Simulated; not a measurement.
Ts I, 117 electrons, occupied as [Rn] 5f14 6d10 7s2 7p5 (a chosen configuration; the ground configuration is not known). All-electron calculation, scalar-relativistic Kohn-Sham, PBEsol, spin-polarised, spherical densities, point nucleus; open shells are filled with parallel spins first (spin-orbit coupling, left out, can overturn this in heavy ions). Program: a radial shooting solver on a logarithmic mesh with Libxc functionals.

X-ray form factor f0, the Fourier transform of the density (f0(0) = 117):

sin(theta)/lambda (1/angstrom)  f0 (electrons)
0.05                                   115.289
0.1                                    110.944
0.15                                   105.451
0.2                                     99.820
0.25                                    94.433
0.3                                     89.369
0.4                                     80.217
0.5                                     72.346
0.6                                     65.654
0.8                                     55.054
1                                       47.105
1.25                                    39.759
1.5                                     34.397
2                                       26.635

Time and hardware: the run behind this needed 0.32 s on one thread (processor not recorded).
